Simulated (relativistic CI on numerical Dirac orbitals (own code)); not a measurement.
## Rg LXVIII: sensitivity of the levels to the model

Base calculation: Dirac-Coulomb-Breit CI, orbitals from a KLI potential per configuration, a model potential for QED, unscaled Slater integrals.

Configurations in the expansion (outside the closed core [Ar] 3d10): 4s2.4p6.4d8, 4s2.4p6.4d7.4f, 4s2.4p5.4d9, 4s2.4p5.4d8.4f, 4s.4p6.4d9, 4s.4p6.4d8.4f, 4s2.4p6.4d7.5s, 4s2.4p6.4d6.4f.5s, 4s2.4p6.4d7.5p, 4s2.4p5.4d8.5s, 4s2.4p6.4d7.5f, 4s2.4p6.4d6.5s.5p, 4p6.4d9.4f, 4s2.4p6.4d7.6p, 4s.4p6.4d8.5p, 4p6.4d9.5p, 4p6.4d10, 4p5.4d10.4f, 4p6.4d9.5s, 4p5.4d10.5s, 4p5.4d9.4f.5s. Double excitations out of closed p, d and f shells are left out; levels of such configurations are missing from the list, as are those of other unlisted configurations, and high levels can miss mixing partners.

The lowest level and the first level of each name with at least 55 % of one term (blank where a level has no safe partner in the second run):

| Level | Base (eV) | Shift (eV) |
| --- | --- | --- |
| 4s2.4p6.4d8 3F_4 | 0.000 | 0.000 |
| 4s2.4p6.4d8 1S_0 | 22.750 | -0.004 |
| 4s2.4p6.4d8 3F_3 | 143.902 | +0.005 |
| 4s2.4p6.4d8 1G_4 | 154.240 | +0.004 |
| 4s2.4p6.4d8 3P_1 | 154.262 | +0.003 |
| 4s2.4p6.4d8 3F_2 | 293.302 | +0.010 |
| 4s2.4p6.4d8 3P_0 | 311.248 | +0.007 |
| 4s2.4p6.4d7.4f 3D°_1 | 379.433 | -0.336 |
| 4s2.4p6.4d7.4f 3P°_0 | 387.474 | -0.333 |
| 4s2.4p5.4d9 3F°_4 | 481.447 | -0.355 |
| 4s2.4p6.4d7.4f 5D°_0 | 517.423 | -0.348 |

At this charge energies of transitions that change n are usually good to better than 1 %, and those within a shell (Δn = 0) to a few per cent.

Question: One thing was changed in a second run, which moved the levels as shown. Which?
A. Breit term removed
B. one mean potential for all configurations
C. QED terms removed
D. configuration mixing switched off

Answer: B. One mean potential for all configurations. One potential for all configurations removes the relaxation of the orbitals, which moves whole configurations and changes the integrals a little.

LS names give the leading component of a level, which can be under half, so a name can repeat, a term be missing and a line seem to break the LS rules.

Time and hardware: of two timed runs behind this, the shorter needed 3.8 s of wall time and the longer 5 s, on one thread of AMD EPYC 7R43 (Zen 3). The hosts were shared with other jobs, which can slow a run.
